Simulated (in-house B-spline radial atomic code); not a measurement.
Ts²⁺. Computed with a B-spline radial atomic code. Model: all-electron spherical atom, spin shells full or empty, radial basis limit, no spin-orbit coupling, Breit or QED, empty-state partial waves extrapolated as (l+1/2)^-4, RPA, G0W0 and static COHSEX of the highest shell as one setting changes (uncorrelated shells keep exact exchange).

Configuration taken from the isoelectronic series.

Without the two-electron picture change, core correlation of heavy ions comes too large.

Given: element Ts; charge 2; filled core Rn; hamiltonian one-electron scalar X2C; mean-field start r2SCAN; highest l of empty states 9; nuclear rms radius 6.1289 fm; highest mean-field shell 7p up.

Shell: 5f 7 7, 6d 5 5, 7s 1 1, 7p 3 0 (electrons up and down).

```
lowest nl shells left uncorrelated  RPA correlation energy (hartree)  G0W0 level (eV)  G0W0 minus most complete (meV)  COHSEX level (eV)  linearised minus solved G0W0 (meV)
                                 0                            -11.32          -27.264                               0            -28.936                               -16.8
                                 1                           -10.792          -27.263                             0.1            -28.936                               -16.8
                                 2                           -10.518          -27.263                             0.1            -28.936                               -16.8
                                 3                           -9.7864          -27.263                             0.2            -28.936                               -16.8
                                 4                           -9.5708          -27.263                             0.1            -28.936                               -16.8
                                 5                           -8.8946          -27.265                              -1            -28.938                               -16.8
                                 6                           -7.7386          -27.263                             0.4            -28.935                               -16.8
                                 7                           -7.5451          -27.264                            -0.5            -28.937                               -16.8
                                 8                           -6.9487          -27.268                            -4.7            -28.947                               -16.8
                                 9                            -5.874          -27.263                             0.2             -28.94                               -16.8
                                10                           -4.2793           -27.25                            13.9            -28.914                               -16.7
                                11                                 ?                ?                               ?                  ?                                   ?
                                12                           -3.6297          -27.261                             2.8            -28.943                               -16.8
                                13                                 ?                ?                               ?                  ?                                   ?
                                14                            -2.542          -27.271                            -7.6            -28.961                               -16.9
                                15                           -1.1061          -27.163                           100.2            -28.759                               -15.9
                                16                          -0.75962          -27.145                           118.3            -28.732                               -15.9
                                17                          -0.11418          -26.934                           329.5            -28.198                               -14.9
                                18                          -0.05077          -26.911                           352.6            -28.032                               -14.4
```

(1) What follows for lowest nl shells left uncorrelated = 13?

(2) What follows for lowest nl shells left uncorrelated = 11?

## Answers

(1) RPA correlation energy -2.728 hartree; G0W0 level -27.246 eV; G0W0 minus most complete 17.5 meV; COHSEX level -28.916 eV; linearised minus solved G0W0 -16.7 meV.

(2) RPA correlation energy -4.1289 hartree; G0W0 level -27.251 eV; G0W0 minus most complete 12.6 meV; COHSEX level -28.919 eV; linearised minus solved G0W0 -16.7 meV.

Time and hardware: 19 timed runs behind this took 2.3 to 23 s of wall time each (median 11 s), on one thread of Arm Neoverse N1. The hosts were shared with other jobs, which can slow a run.
